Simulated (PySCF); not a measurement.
# Finite-field polarisability of Sb(2+) (antimony, charge +2)

[Kr] 4d10 5s2 5p1, 2P determinant. Calculation: PySCF 2.14, in aug-cc-pwCVTZ-PP with ECP28MDF (8s7p6d4f1g, 96 functions); a scalar-relativistic core potential. Frozen: 4s2 4p6 4d10. Energy changes in a uniform field (μhartree):

```json
{"axis": "x", "F (au)": "0.0034", "HF": "-98.178", "MP2": "-96.313", "CCSD": "-95.801", "CCSD(T)": "-95.763"}
{"axis": "x", "F (au)": "0.0068", "HF": "-392.742", "MP2": "-385.287", "CCSD": "-383.238", "CCSD(T)": "-383.085"}
{"axis": "y", "F (au)": "0.0034", "HF": "-97.788", "MP2": "-96.373", "CCSD": "-96.224", "CCSD(T)": "-96.224"}
{"axis": "y", "F (au)": "0.0068", "HF": "-391.278", "MP2": "-385.619", "CCSD": "-385.021", "CCSD(T)": "-385.024"}
```

By symmetry the remaining axis equals x.

Derive α along x at CCSD(T) from the two fields.

With ΔE = −αF²/2 − γF⁴/24, α = −(16 ΔE(F) − ΔE(2F))/(6F²) = 16.57 bohr³.

And the mean polarisability at each level?

The components xx, yy, zz at CCSD(T) are 16.57, 16.65, 16.57, the third axis being equal by symmetry to one of the two computed. Means: HF 16.96, MP2 16.67, CCSD 16.60, CCSD(T) 16.59 bohr³.
